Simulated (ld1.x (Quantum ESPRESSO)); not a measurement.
## Logarithmic derivatives: Fe (Z = 26), TM semilocal

iron (Fe), norm-conserving Troullier–Martins (semilocal form), made with ld1.x (Quantum ESPRESSO) 7.5 (PBE, scalar-relativistic). Core [Ar], reference 3d6 4s1.75 4p0.25. Waves: 4s (bound): rc 2.55 bohr; 4p (bound): rc 2.20 bohr; 3d (bound): rc 1.85 bohr. Local part: the d channel. Core correction: a·sin(br)/r model core, default radius (core density twice the valence density).

The phase is arctan(r·u′/u) with u = r·R(r), unwrapped; energies in Ry, scanned from -3 to 5 Ry. A pole is an energy at which the radial function vanishes at the test radius. The pseudo phase is shifted by a multiple of π to meet the all-electron one at the reference energy, and phase errors are pseudo minus all-electron; the curves can meet again beyond the range given. Levels narrower than the energy grid can be missing from the lists of poles.

| channel | radius (bohr) | reference energy (Ry) | poles, all-electron | poles, pseudo | unbroken range about the reference energy with phases within 0.05 rad | phase error 1 Ry above the reference energy (rad) |
| --- | --- | --- | --- | --- | --- | --- |
| s | 2.75 | -0.41 | 1.10 | 1.02 | below 2.1 | -0.008 |
| p | 2.75 | -0.11 | 2.03 | 1.85 | below 2.5 | -0.014 |
| d | 2.75 | -0.58 | -0.49, 3.66 | -0.49, 4.38 | below 0.6 | +0.029 |

Phases in the s channel:

| E (Ry) | all-electron | pseudo |
| --- | --- | --- |
| -3.00 | 1.322 | 1.320 |
| -2.52 | 1.288 | 1.286 |
| -2.04 | 1.235 | 1.233 |
| -1.56 | 1.141 | 1.139 |
| -1.08 | 0.927 | 0.923 |
| -0.60 | 0.171 | 0.170 |
| -0.12 | -1.022 | -1.024 |
| 0.36 | -1.385 | -1.391 |
| 0.84 | -1.523 | -1.534 |
| 1.32 | -1.603 | -1.622 |
| 1.80 | -1.665 | -1.700 |
| 2.28 | -1.726 | -1.797 |
| 2.76 | -1.802 | -1.986 |
| 3.24 | -1.920 | -2.709 |
| 3.72 | -2.174 | -4.129 |
| 4.20 | -2.943 | -4.476 |
| 4.68 | -3.982 | -4.598 |

Run time: the calculation behind this took 1.1 s of wall time on one thread (processor not recorded).
